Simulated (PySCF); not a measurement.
Job file and geometry (Å, from GFN2-xTB) of an NMR shielding run on SMILES BCCc1cc(=O)c1=O, C6H7BO2, GIAO PBE0/pcSseg-1 NMR shielding, non-relativistic, gas phase in PySCF; density fitting, a coarse starting grid and PySCF grid level 2 are the driver's defaults:

```
$ OMP_NUM_THREADS=1 python probes_run.py task.json out

{"job": {"kind": "nmr", "xc": "PBE0", "basis": "pcSseg-1"}, "charge": 0, "multiplicity": 1}
B     -2.924726    -0.171323     0.133731
C     -1.431237     0.048972    -0.285292
C     -0.362180    -0.466015     0.697210
C      0.987375    -0.115476     0.221469
C      2.133462    -0.793852    -0.059288
C      2.887115     0.419677    -0.449819
O      4.004678     0.674826    -0.787604
C      1.578788     1.201544    -0.183009
O      1.180232     2.323880    -0.282262
H     -3.202798    -0.616483     1.177346
H     -3.765834     0.126225    -0.619482
H     -1.244291    -0.385006    -1.272088
H     -1.280798     1.124729    -0.426158
H     -0.521875     0.016249     1.665867
H     -0.449346    -1.546126     0.830665
H      2.403836    -1.832876    -0.013647
```

Q: Write the output of this run.

A: 
```
coarse grid: 14120 points
cycle   1  E = -407.2307916301  dE =  1.586e+00  |g| = 1.092e+00  |ddm| = 3.839e+00
cycle   2  E = -405.9737122995  dE =  1.257e+00  |g| = 2.761e+00  |ddm| = 4.228e+00
cycle   3  E = -407.4664118484  dE = -1.493e+00  |g| = 1.699e-01  |ddm| = 3.323e+00
cycle   4  E = -407.4716190625  dE = -5.207e-03  |g| = 9.743e-02  |ddm| = 2.314e-01
cycle   5  E = -407.4738589165  dE = -2.240e-03  |g| = 2.376e-02  |ddm| = 1.138e-01
cycle   6  E = -407.4739838586  dE = -1.249e-04  |g| = 7.349e-03  |ddm| = 2.734e-02
cycle   7  E = -407.4739944026  dE = -1.054e-05  |g| = 2.980e-03  |ddm| = 9.851e-03
cycle   8  E = -407.4739963385  dE = -1.936e-06  |g| = 8.763e-04  |ddm| = 4.108e-03
final grid: 138480 points
cycle   9  E = -407.5481753827  dE = -8.361e-06  |g| = 1.615e-02  |ddm| = 3.329e-02
cycle  10  E = -407.5479772205  dE =  1.982e-04  |g| = 3.597e-02  |ddm| = 4.403e-02
cycle  11  E = -407.5482258530  dE = -2.486e-04  |g| = 2.466e-03  |ddm| = 3.204e-02
cycle  12  E = -407.5482272773  dE = -1.424e-06  |g| = 3.623e-04  |ddm| = 2.281e-03
cycle  13  E = -407.5482273033  dE = -2.592e-08  |g| = 1.806e-04  |ddm| = 5.309e-04
cycle  14  E = -407.5482273104  dE = -7.156e-09  |g| = 6.497e-05  |ddm| = 2.365e-04
cycle  15  E = -407.5482273114  dE = -9.992e-10  |g| = 1.366e-05  |ddm| = 7.686e-05
converged SCF energy = -407.5482273114

GIAO shielding tensors (ppm)
atom      isotropic    diamagn.    paramagn.     s11        s22        s33       span
  0 B        8.023     190.083    -182.061    -68.912    -33.637    126.617    195.529
  1 C      154.525     251.702     -97.178    125.917    164.769    172.889     46.972
  2 C      154.918     247.132     -92.214    133.605    162.860    168.288     34.683
  3 C      -34.197     259.727    -293.924   -153.232    -85.216    135.857    289.090
  4 C       -8.843     250.451    -259.294   -127.970    -32.177    133.617    261.587
  5 C      -13.641     262.002    -275.642    -85.257     -6.109     50.444    135.701
  6 O     -277.837     392.815    -670.652   -858.046   -292.808    317.342   1175.388
  7 C      -20.910     244.461    -265.371    -83.039    -28.487     48.795    131.833
  8 O     -289.420     400.762    -690.182   -889.379   -301.870    322.991   1212.370
  9 H       23.578      28.541      -4.963     14.833     27.873     28.029     13.196
 10 H       23.616      28.343      -4.727     16.047     26.974     27.828     11.781
 11 H       29.902      31.338      -1.437     25.263     29.389     35.054      9.791
 12 H       29.114      31.403      -2.289     23.352     29.268     34.723     11.372
 13 H       28.456      30.622      -2.166     25.887     25.911     33.570      7.683
 14 H       28.479      31.269      -2.790     24.294     27.548     33.595      9.301
 15 H       22.039      31.701      -9.661     14.332     25.080     26.706     12.374
```

Size and cost of the density-fitted run: 188 basis functions, 58 s wall time on 1 thread of an Arm Neoverse N1, shared host; peak memory 0.88 GiB.
